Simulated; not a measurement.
Values are calculated unless marked as measured or tabulated.
Sg+, 105 electrons, occupied as [Rn] 5f14 6d3 7s2 (the NIST ground configuration). Code: a radial shooting solver on a logarithmic mesh with Libxc functionals. Model: Dirac Kohn-Sham, LDA (Slater exchange, Perdew-Zunger correlation), spin-unpolarised, spherical densities, finite nucleus; open shells fill j = l - 1/2 first; Fermi nuclear charge, rms radius 5.97 fm (estimated from 0.836 A^(1/3) + 0.57 fm).

Unscreened Slater integrals over Kohn-Sham orbitals (cm^-1). Large and small components are both included. Empty in this configuration: 6d5/2.

| integral | value |
|---|---|
| F0(6d3/2,6d3/2) | 95165 |
| F2(6d3/2,6d3/2) | 49714 |
| F0(6d3/2,7s1/2) | 78798 |
| G2(6d3/2,7s1/2) | 28692 |
| F0(6d3/2,5f7/2) | 120170 |
| F2(6d3/2,5f7/2) | 35710 |
| G3(6d3/2,5f7/2) | 12779 |
| G5(6d3/2,5f7/2) | 9878.4 |
| F0(6d3/2,5f5/2) | 120560 |
| F2(6d3/2,5f5/2) | 34766 |
| G1(6d3/2,5f5/2) | 14467 |
| G3(6d3/2,5f5/2) | 11852 |
| F0(6d3/2,6d5/2) | 91677 |
| F2(6d3/2,6d5/2) | 47646 |
| G2(6d3/2,6d5/2) | 47445 |
| G4(6d3/2,6d5/2) | 31293 |
| F0(7s1/2,7s1/2) | 70539 |
| F0(7s1/2,5f7/2) | 89731 |
| G3(7s1/2,5f7/2) | 4165.7 |
| F0(7s1/2,5f5/2) | 89919 |
| G3(7s1/2,5f5/2) | 3979.9 |
| F0(7s1/2,6d5/2) | 77055 |
| G2(7s1/2,6d5/2) | 31236 |
| F0(5f7/2,5f7/2) | 226820 |
| F2(5f7/2,5f7/2) | 113830 |
| F4(5f7/2,5f7/2) | 75048 |
| F6(5f7/2,5f7/2) | 55420 |
| F0(5f7/2,5f5/2) | 229900 |
| F2(5f7/2,5f5/2) | 115380 |
| F4(5f7/2,5f5/2) | 76108 |
| G2(5f7/2,5f5/2) | 115110 |
| G4(5f7/2,5f5/2) | 75959 |
| G6(5f7/2,5f5/2) | 56115 |
| F0(5f7/2,6d5/2) | 112840 |
| F2(5f7/2,6d5/2) | 31115 |
| F4(5f7/2,6d5/2) | 15173 |
| G1(5f7/2,6d5/2) | 12455 |
| G3(5f7/2,6d5/2) | 10265 |
| G5(5f7/2,6d5/2) | 8001.6 |
| F0(5f5/2,5f5/2) | 233110 |
| F2(5f5/2,5f5/2) | 117120 |
| F4(5f5/2,5f5/2) | 77317 |
| F0(5f5/2,6d5/2) | 113160 |
| F2(5f5/2,6d5/2) | 30239 |
| F4(5f5/2,6d5/2) | 14514 |
| G1(5f5/2,6d5/2) | 11247 |
| G3(5f5/2,6d5/2) | 9490.8 |
| G5(5f5/2,6d5/2) | 7456.1 |
| F0(6d5/2,6d5/2) | 88582 |
| F2(6d5/2,6d5/2) | 46131 |
| F4(6d5/2,6d5/2) | 30374 |

Run time: the run behind this took 0.23 s of wall time on one thread (processor not recorded).
